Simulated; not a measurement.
Basis-set extrapolation for CH6B2S (`BCBS`) (PBE0-D4/def2-TZVP geometry, frozen core). Multiplicity 1, RHF reference.

|  | def2-TZVPP | def2-QZVPP |
| --- | --- | --- |
| HF | -488.318474 | -488.333942 |
| MP2 correlation | -0.555932 | -0.594850 |
| CCSD(T) correlation | -0.634556 | not run |

Energies in hartree. Use E(X) = E(∞) + A·exp(−7.88·√X) for Hartree–Fock and E(X) = E(∞) + B·X^(−2.97) for correlation, with X = 3 and 4, and add CCSD(T) minus MP2 of the smaller set to the MP2 limit.

Task: What is the CCSD(T) energy at the basis-set limit?

Result: HF limit: -488.333942 + (-0.015468) × 0.13774 = -488.33607. MP2 limit: -0.594850 + (-0.038918) × 0.74074 = -0.62368. Higher-order term: -0.634556 − (-0.555932) = -0.07862. Total: -489.03837 hartree, 224.1 kJ/mol below CCSD(T)/def2-TZVPP.

Wall times of runs on this molecule (10 atoms): PBE0-D4/def2-TZVPP single point, 9.6 s; PBE0-D4/def2-TZVP vibrational analysis, 5.5 min. They ran on 2 threads of Intel Xeon at 2.5 GHz. The hosts were shared, and the program was a development build.
